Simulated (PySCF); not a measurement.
Computed shifts of a molecule C5H6O2, B3LYP/pcSseg-1 in PySCF, GIAO, gas phase, equivalent atoms averaged, in ppm (number of nuclei): ¹³C: 201.7 (1), 165.7 (1), 117.5 (1), 85.4 (1), 47.4 (1). ¹H: 9.68 (1), 7.21 (1), 5.37 (2), 3.30 (1), 3.10 (1). References: ¹⁷O against H2O (σ = 333.8 ppm); ¹³C against TMS (σ = 181.3 ppm); ¹H against TMS (σ = 31.68 ppm), references at their B3LYP-D3(BJ)/def2-TZVP geometries, non-relativistic. Geometry optimised at PBE0-D3(BJ)/def2-SVP. One conformer was computed; it need not be the lowest.

Problem. Identify the compound among the candidates.
A) O=C[C@@H]1CCC1=O
B) O=CCC1=COC1
C) C=C[C@H]1OCC1=O
D) C#CCOCC=O

Solution. B, O=CCC1=COC1
